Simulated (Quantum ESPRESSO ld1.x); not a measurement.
Values are calculated unless marked as measured or tabulated.
Q: The aim is the protactinium ion Pa3+ in [Rn] 5f2. This ld1.x (Quantum ESPRESSO 7.5) run was made with `OMP_NUM_THREADS=1 ld1.x < ld1.in > ld1.out`. Can the result be used? Name any fault.

```
 &input
    zed=91.0,
    iswitch=1,
    rel=0,
    lsd=1,
    dft='PW',
    config='[Rn] 5f2 7p2',
    prefix='ld1',
    max_out_wfc=37,
    file_charge='ld1.rho',
 /
```

Output (excerpt):

```
     Program LD1 v.7.5 starts

     --------------------------- All-electron run ----------------------------

     atomic number is 91.00
     dft =PW   lsd =1 sic =0 latt =0  beta=0.20 tr2=1.0E-14
     Exchange-correlation= PW
                           (   1   4   0   0   0   0   0)
     mesh =2015 r(mesh) =  99.59784 a.u. xmin = -7.00 dx = 0.00800
     1 Ry =  13.60569312 eV

     n l     nl                  e(Ry)          e(Ha)          e(eV)
     1 0     1S 1( 1.00)     -7213.3582     -3606.6791    -98142.7384
     2 0     2S 1( 1.00)     -1248.4353      -624.2177    -16985.8280
     2 1     2P 1( 3.00)     -1207.6346      -603.8173    -16430.7058
     3 0     3S 1( 1.00)      -313.6334      -156.8167     -4267.2002
     3 1     3P 1( 3.00)      -293.6708      -146.8354     -3995.5943
     4 0     4S 1( 1.00)       -78.8247       -39.4123     -1072.4647
     4 1     4P 1( 3.00)       -69.6618       -34.8309      -947.7965
     3 2     3D 1( 5.00)      -256.2604      -128.1302     -3486.6010
     5 0     5S 1( 1.00)       -17.6493        -8.8246      -240.1305
     5 1     5P 1( 3.00)       -14.1440        -7.0720      -192.4395
     4 2     4D 1( 5.00)       -52.5628       -26.2814      -715.1537
     6 0     6S 1( 1.00)        -3.2833        -1.6416       -44.6714
     5 2     5D 1( 5.00)        -8.0485        -4.0243      -109.5058
     4 3     4F 1( 7.00)       -28.9101       -14.4550      -393.3416
     6 1     6P 1( 3.00)        -2.2898        -1.1449       -31.1543
     5 3     5F 1( 2.00)        -1.3549        -0.6774       -18.4339
     7 1     7P 1( 2.00)        -0.5292        -0.2646        -7.1997
     1 0     1S 2( 1.00)     -7213.3575     -3606.6788    -98142.7290
     2 0     2S 2( 1.00)     -1248.4334      -624.2167    -16985.8015
     2 1     2P 2( 3.00)     -1207.6331      -603.8166    -16430.6860
     3 0     3S 2( 1.00)      -313.6162      -156.8081     -4266.9657
     3 1     3P 2( 3.00)      -293.6547      -146.8273     -3995.3755
     4 0     4S 2( 1.00)       -78.8146       -39.4073     -1072.3277
     4 1     4P 2( 3.00)       -69.6513       -34.8256      -947.6536
     3 2     3D 2( 5.00)      -256.2481      -128.1241     -3486.4336
     5 0     5S 2( 1.00)       -17.5811        -8.7905      -239.2025
     5 1     5P 2( 3.00)       -14.0714        -7.0357      -191.4515
     4 2     4D 2( 5.00)       -52.5511       -26.2756      -714.9941
     6 0     6S 2( 1.00)        -3.2113        -1.6056       -43.6918
     5 2     5D 2( 5.00)        -7.9667        -3.9834      -108.3931
     4 3     4F 2( 7.00)       -28.8941       -14.4470      -393.1236
     6 1     6P 2( 3.00)        -2.2269        -1.1135       -30.2989
     5 3     5F 2( 0.00)        -1.2691        -0.6346       -17.2671
     7 1     7P 2( 0.00)        -0.4499        -0.2249        -6.1211

     final scf error:  8.0E-15 reached in  32 iterations

     Etot =  -50001.649326 Ry,  -25000.824663 Ha, -680307.096371 eV
     Total magnetization:    4.00 Bohr mag.

     Ekin =   49987.615925 Ry,   24993.807962 Ha,  680116.162220 eV
     Encl = -118579.287154 Ry,  -59289.643577 Ha,-1613353.391759 eV
     Eh   =   19424.397174 Ry,    9712.198587 Ha,  264282.387045 eV
     Exc  =    -834.375270 Ry,    -417.187635 Ha,  -11352.253878 eV
```

A: No (ran as typed). The line at issue: config='[Rn] 5f2 7p2'. The string holds 90 electrons for Z = 91, so the species has charge 1 and is not the one meant. The run is valid for that other species. The sound input gives -24999.9820 hartree.

Cost: of two timed runs behind this, the shorter took 0.81 s of wall time and the longer 1.1 s, on one thread (processor not recorded).
